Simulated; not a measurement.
The numbers below are computed, except where a source is named.
The americium ion Am69+, configuration [Ar] 3d8. Code: a radial shooting solver on a logarithmic mesh with Libxc functionals. Model: scalar-relativistic Kohn-Sham, SCAN, spin-polarised, spherical densities, finite nucleus; open shells are filled with parallel spins first (spin-orbit coupling, left out, can overturn this in heavy ions); meta-GGA in the generalised Kohn-Sham scheme; Fermi nuclear charge, rms radius 5.9048 fm.

Radial electron density D(r) = 4 pi r^2 rho(r):

r (bohr)  D(r) (e/bohr)  spin D(r)
0.001071          28.25  -0.000255
0.001198          32.43  -0.000291
0.001351          37.47  -0.000335
0.001511          42.71  -0.000379
0.001703          48.95  -0.000432
0.001921          55.82  -0.000488
0.002148          62.79  -0.000544
0.002422          70.80  -0.000607
0.002709          78.72  -0.000667
0.003055          87.53  -0.000730
0.003444          96.52  -0.000789
0.003852          104.8  -0.000835
0.004343          113.4  -0.000868
0.004858          120.7  -0.000871
0.005477          127.5  -0.000821
0.006176          132.9  -0.000676
0.006908          136.2  -0.000388
0.007788          137.8   0.000214
0.008711          137.4    0.00126
0.009822          135.0    0.00332
0.01107           131.0    0.00712
0.01239           126.6     0.0136
0.01397           122.2     0.0256
0.01562           119.4     0.0449
0.01761           119.1     0.0808
0.01986           122.7      0.142
0.02221           129.8      0.236
0.02504           141.0      0.400
0.02824           154.5      0.663
0.03158           166.8       1.04
0.03561           176.6       1.64
0.03983           180.1       2.45
0.04491           176.1       3.64
0.05063           164.7       5.23
0.05664           150.0       7.08
0.06386           134.4       9.41
0.07142           124.6       11.8
0.08053           122.1       14.2
0.0908            127.4       16.1
0.1016            135.5       17.0
0.1145            140.7       16.9
0.1281            136.6       15.5
0.1444            120.4       12.9
0.1628            94.37       9.73
0.1821            66.71       6.71
0.2053            39.92       3.98
0.2297            21.39       2.14
0.259             9.231      0.938
0.292             3.274      0.342
0.3266            1.023      0.111
0.3682           0.2327     0.0265
0.4118          0.04590    0.00549
0.4643         0.006038   0.000767
0.5236        0.0005689  0.0000770

D(r) has 3 maxima, at r = 0.00804, 0.0398, 0.116 bohr, and minima at 0.0168, 0.0786 bohr, inside which lie 1.86, 11.08 electrons.

The calculation behind this took 0.2 s on one thread (processor not recorded).
